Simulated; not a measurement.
Bond length: PBE against PBE0 for 8 species with O–Si bonds (Å; each level at its own relaxed geometries; where no basis is named, def2-TZVP; DFT functionals carry a dispersion term only where D3 is named).

```tsv
species	quantity	PBE	PBE0	PBE − PBE0
H4O3Si3, bonds 1 H–O, 3 H–Si, 5 O–Si, 1 Si–Si (C1), singlet	mean O–Si bond	1.683	1.662	+0.020
H6O3Si3, O[SiH2][SiH]1O[SiH2]O1 (C1), singlet	mean O–Si bond	1.694	1.673	+0.020
FH5O2Si2 (SMILES O[Si](O)(F)[SiH3]), singlet	mean O–Si bond	1.650	1.631	+0.019
[C3H9O2Si]+ (CH3Si(OCH3)2+, three-coordinate Si), singlet	mean O–Si bond	1.584	1.564	+0.020
Cl2H4OSi2 (SMILES [SiH3]O[SiH](Cl)Cl), singlet	mean O–Si bond	1.646	1.627	+0.019
SiH(OH)3, singlet	mean O–Si bond	1.653	1.635	+0.018
H2O2Si2, bonds 2 H–Si, 4 O–Si (C2v), singlet	mean O–Si bond	1.704	1.682	+0.022
CH6OSi (SMILES CO[SiH3]), singlet	mean O–Si bond	1.661	1.642	+0.019
```

Over these rows PBE lies above PBE0 in 8 and below it in 0. Mean signed difference +0.020 Å (median +0.019), mean absolute 0.020 Å. Range: +0.018 (SiH(OH)3, singlet) to +0.022 (H2O2Si2, bonds 2 H–Si, 4 O–Si (C2v), singlet); nearest: SiH(OH)3, singlet.

PBE0 is itself an approximate functional, so these are differences between two approximations. How the rows were picked: each rests on the lowest structure that PBE0 found for a species, here main-group singlets alone whose bonds of this kind lie within 0.06 Å of each other, and only if it has the bonds drawn (isomer and cluster sets apart). 56 such values of this class stand on points that pass the checks (modes over 15 cm⁻¹, clear bonding, no singlet with degenerate open orbitals and, where defined, T1 under 0.022 for singlets or 0.03 for open shells and <S²> within 0.1 of the pure value); species with a large T1 in CCSD(T) are not taken. For 52 of them PBE reaches like points (same bonds, angles within 12°, torsions within 30°, angle sums at three-coordinate atoms within 8°) that pass too; the other 4 are left out, so the spread may be understated. These 8, one a species, are a random draw from those not tabulated elsewhere. Differences are taken before rounding.
